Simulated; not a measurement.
Species: the protactinium ion Pa3+. Configuration: [Rn] 7s2 (not the ground configuration).

Method: scalar-relativistic Kohn-Sham, BLYP, spin-unpolarised, spherical densities, point nucleus; computed with a radial shooting solver on a logarithmic mesh with Libxc functionals.

Energy parts (eV):
| part | energy |
|---|---|
| total | -740296.34 |
| kinetic | 867908.49 |
| electron-nucleus | -1868464.19 |
| Hartree | 272845.10 |
| exchange-correlation | -12585.74 |

Orbitals (lengths in bohr, moments of r in powers of bohr; <r^-3> diverges for s and p1/2; r(90%) holds 90 % of the orbital's charge):
orbital  occ.  eigenvalue (eV)      <r>      <r^2>  <r^-3>  r(90%)
1s          2        -113100.4  0.01386  0.0002694       -  0.0256
2s          2        -21088.27  0.05821   0.004033       -  0.0909
2p          6        -17579.63  0.05412   0.003591   45390  0.0885
3s          2        -5331.561   0.1502    0.02584       -   0.221
3p          6        -4355.410   0.1543    0.02763   10960   0.231
3d         10        -3497.050   0.1403    0.02299    1229   0.217
4s          2        -1375.712   0.3258     0.1197       -   0.466
4p          6        -1056.862   0.3506     0.1395    2865   0.506
4d         10        -732.0342   0.3642     0.1526   291.9   0.539
4f         14        -385.9988   0.3621     0.1538   64.78   0.562
5s          2        -331.3971   0.6807     0.5176       -   0.960
5p          6        -233.2849   0.7657     0.6575   670.6    1.09
5d         10        -128.8182   0.8986     0.9155   55.74    1.31
6s          2         -77.7178    1.459      2.371       -    2.06
6p          6         -52.2085    1.742      3.389   126.6    2.48
7s          2         -24.9425    3.137      10.90       -    4.39

The highest occupied level is 7s at -24.942 eV. The density falls to 0.001 e/bohr^3 at r = 4.53 bohr.

Run time: the run behind this needed 0.24 s (wall time) on one thread (processor not recorded).
